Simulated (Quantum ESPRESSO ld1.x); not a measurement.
Question: The mean radii <r> (bohr) of the occupied orbitals of an atom or ion are listed with their occupations. Method: scalar-relativistic Kohn-Sham, revPBE, spin-unpolarised, spherical densities, point nucleus; computed with ld1.x of Quantum ESPRESSO 7.5.

| orbital | occ. | <r> |
|---|---|---|
| 1s | 2 | 0.01236 |
| 2s | 2 | 0.05188 |
| 2p | 6 | 0.04934 |
| 3s | 2 | 0.1336 |
| 3p | 6 | 0.1393 |
| 3d | 10 | 0.1270 |
| 4s | 2 | 0.2791 |
| 4p | 6 | 0.2994 |
| 4d | 10 | 0.3028 |
| 4f | 7 | 0.2827 |

Name the element and its charge.

Answer: Z = 98, californium, charge +45: Cf45+ in [Kr] 4d10 4f7. The 1s radius gives Z: for a bare nucleus <r> = (2 gamma + 1)/(2Z) with gamma = sqrt(1 - (Z/c)^2), 0.01223 bohr for Z = 98, and screening makes it slightly larger (0.01236 here). The occupations add up to 53, and the charge is Z minus that.

Time and hardware: the calculation behind this took 0.77 s of wall time on one thread of Intel Xeon at 2.6 GHz. The host was shared, so the time is rough.
